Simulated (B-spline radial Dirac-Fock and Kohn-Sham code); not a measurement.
Method: ΔSCF Dirac-Fock with Breit, self-energy and vacuum polarisation, finite nucleus, configuration average. Computed with an atomic code on a B-spline grid. Free atoms and ions in their tabulated ground configurations, energies from the vacuum level.

Q: Order these levels by binding energy, lowest first.
A. Te⁺ 3d5/2
B. Mn²⁺ 2p3/2
C. Hs⁶⁺ 5p3/2
D. Pa⁴⁺ 4p3/2
E. Te²⁺ 3s
F. Np⁶⁺ 4f7/2

A: C (479.6 eV), F (492.3 eV), A (591.5 eV), B (673.6 eV), E (1040.3 eV), D (1058.2 eV).

Q: Order these levels by binding energy, lowest first.
A. Rn 4d5/2
B. Rf³⁺ 5p3/2
C. Ru⁷⁺ 3p1/2
D. Ra⁺ 4f5/2
E. Zr⁷⁺ 3s
F. Lr³⁺ 5p3/2

A: D (301.0 eV), F (345.0 eV), B (364.6 eV), A (542.1 eV), E (553.2 eV), C (614.9 eV).
